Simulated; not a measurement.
Reactions of C₄H₈O₂ (`CCC(=O)OC`).

Isolated molecules relaxed with PBE0-D4/def2-TZVP; ΔE leaves out vibrations. CCSD(T)/CBS is the MP2 limit (def2-TZVPP, def2-QZVPP) plus CCSD(T) − MP2 in def2-TZVPP, frozen cores. This one scheme is used for every species. DFT in def2-TZVPP. Elements past krypton have def2 core potentials. For In, Se, Sn outer-core shells are correlated without core-valence functions, which leaves a few kJ/mol of doubt a bond. Scalar relativity is left out up to krypton. Each species was taken in one conformer, which may not be the lowest.

```csv
reaction,HF/CBS(def2) (eV),r2SCAN-D4 (eV),MP2/CBS(def2) (eV)
`CCC(=O)OC` + H₂ → `COC(C)=O` + CH₄,-0.88,-0.71,-0.66
`CCC(=O)OC` + `[OH][SnH2][SeH]` → `C[O][SnH2][SeH]` + `COC(C)=O`,0.54,0.58,0.65
`CCC(=O)OC` + `[Cl][InH][SeH]` → `C[Se][InH][Cl]` + `COC(C)=O`,0.15,0.07,0.03
`CCC(=O)OC` → `C=COCCO`,1.56,1.54,1.46
`CCC(=O)OC` + `[OH][Sn][F]` → `C[O][Sn][F]` + `CCC(=O)O`,0.03,0.03,0.05
```

Q: Give the CCSD(T)/CBS values in the same order. (An estimate is asked.)

A: Computed: -0.69, 0.61, 0.07, 1.41, 0.05 eV.

Largest T1 diagnostic: 0.018, for `[OH][Sn][F]`.

Wall-clock times of runs on species here: PBE0-D4/def2-TZVP vibrational analysis (11 runs), 0.15 s to 7.6 min each. They ran on 2 to 4 threads of various AMD EPYC and Arm Neoverse processors (where recorded), plus one NVIDIA H100 GPU for one of the runs. Some shared hosts and GPUs; development build.
